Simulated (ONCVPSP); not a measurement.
**U (Z = 92): one change to an ONCV potential, before and after**

* Element: U (Z = 92)
* Generator: ONCVPSP 4.0.1
* Type: optimised norm-conserving Vanderbilt (ONCV)
* Functional: LDA (Perdew-Wang 92)
* Relativity: fully relativistic
* Frozen core: [Xe] 4f14 5d10
* Valence charge: 14
* Reference configuration: 5f3 6s2 6p6 6d1 7s1.5 7p0.5
* Partial waves: 6s+7s: rc 2.30 bohr, ncon 4, nbas 8, qcut 4.7 1/bohr, 2 projectors; 6p+7p: rc 3.30 bohr, ncon 4, nbas 8, qcut 4.5 1/bohr, 2 projectors; 6d: rc 3.45 bohr, ncon 3, nbas 7, qcut 5.1 1/bohr, 1 projector; 5f: rc 1.45 bohr, ncon 4, nbas 8, qcut 12.9 1/bohr, 2 projectors, debl 3.1 Ha
* Local potential: polynomial inside 1.25 bohr (lpopt 5, dvloc0 0 Ha)
* Core correction: Teter function, fcfact 2.75, rcfact 1.15

Open shells are filled in proportion to 2j + 1.

Change: all radii but the core radius scaled by about 0.88 (s 2.02, p 2.92, d 3.04, f 1.28 bohr); local potential polynomial inside 1.10 bohr (lpopt 5, dvloc0 0 Ha).

Cutoffs: the cutoffs (Ha) at which the residual kinetic energy of the hardest occupied pseudo-wave falls to 1 and 0.1 mHa per electron; they do not see the model core or the augmentation charge, which bear on the density cutoff. Errors are all-electron minus pseudo energies relative to the spin-unpolarised reference configuration.

Task: Predict the effect on cutoff, ghosts and configuration errors.

Result: The potential gets harder (55 Ha and 63 Ha → 59 Ha and 68 Ha); the bound ghosts move from p, s to d, p, s; the lowest positive-energy flag moves from d5/2 at 4.0 eV to none; of the 4 tests that both files solve, the error grows in 0 and shrinks in 2 by more than 15 % and 0.3 meV (median size 2.0 → 0.2 meV). A smaller radius makes the pseudo-wave follow the all-electron one further in, where it bends more sharply, so more plane waves are needed.

| quantity | base | changed |
| --- | --- | --- |
| cutoff, loose | 55 Ha | 59 Ha |
| cutoff, tight | 63 Ha | 68 Ha |
| loose cutoff by channel | s 8.7 Ha, p 6.2 Ha, d 5.1 Ha, f 55 Ha | s 10 Ha, p 6.2 Ha, d 5.0 Ha, f 59 Ha |
| bound ghosts | s, p3/2 | s, p3/2, d5/2, p1/2, d3/2 |
| GHOST(+) flags under 300 eV | d5/2 at 4.0 eV, p1/2 at 7.7 eV, d3/2 at 11.1 eV | none |
| error for 5f3 6s2 6p6 6d1 7s2 7p0, meV [ΔE -1.58 eV] | -0.1 | -0.1 |
| error for 5f3 6s2 6p6 6d1 7s1 7p0, meV [ΔE 5.35 eV] | +0.3 | 0.0 |
| error for 5f3 6s2 6p6 6d1 7s0 7p0, meV [ΔE 17.69 eV] | +3.6 | -0.3 |
| error for 5f3 6s2 6p6 6d0 7s2 7p0, meV [ΔE 4.01 eV] | -8.6 | -6.0 |
| rms error of d²Exc/dni dnj with the model core, mHa | 4.67 | 4.67 |

 A true bound ghost makes a file unfit for plane-wave use even where its test errors are small: the radial tests pick states by their node count and pass the ghost by.

Two timed runs behind this took 13 s of wall time each, on one thread (processor not recorded).
